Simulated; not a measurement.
Values are calculated unless marked as measured or tabulated.
Question: The mean radii <r> (bohr) of the occupied orbitals of an atom or ion are listed with their occupations. Code: a radial shooting solver on a logarithmic mesh with Libxc functionals. Model: Dirac Kohn-Sham, BLYP, spin-unpolarised, spherical densities, finite nucleus; Fermi nuclear charge, rms radius of each element as measured or else 0.836 A^(1/3) + 0.57 fm.

| orbital | occ. | <r> |
|---|---|---|
| 1s1/2 | 2 | 0.01344 |
| 2s1/2 | 2 | 0.05562 |
| 2p1/2 | 2 | 0.04494 |
| 2p3/2 | 4 | 0.05530 |
| 3s1/2 | 2 | 0.1448 |
| 3p1/2 | 2 | 0.1359 |
| 3p3/2 | 4 | 0.1545 |
| 3d3/2 | 4 | 0.1332 |
| 3d5/2 | 6 | 0.1387 |
| 4s1/2 | 2 | 0.3146 |
| 4p1/2 | 2 | 0.3126 |
| 4p3/2 | 4 | 0.3493 |
| 4d3/2 | 4 | 0.3456 |
| 4d5/2 | 6 | 0.3566 |
| 4f5/2 | 6 | 0.3447 |
| 4f7/2 | 8 | 0.3501 |
| 5s1/2 | 2 | 0.6529 |
| 5p1/2 | 2 | 0.6777 |
| 5p3/2 | 4 | 0.7558 |
| 5d3/2 | 4 | 0.8405 |
| 5d5/2 | 6 | 0.8674 |
| 6s1/2 | 2 | 1.396 |
| 6p1/2 | 2 | 1.530 |
| 6p3/2 | 4 | 1.722 |
| 5f5/2 | 2 | 1.224 |
| 7p1/2 | 2 | 3.411 |

Name the element and its charge. Open shells, if any, fill j = l - 1/2 first.

Answer: Z = 93, neptunium, charge +3: Np3+ in [Rn] 5f2 7p2. The 1s radius gives Z: for a bare nucleus <r> = (2 gamma + 1)/(2Z) with gamma = sqrt(1 - (Z/c)^2), 0.01327 bohr for Z = 93, and screening makes it slightly larger (0.01344 here). The occupations add up to 90, and the charge is Z minus that.

The run behind this took 0.16 s on one thread (processor not recorded).
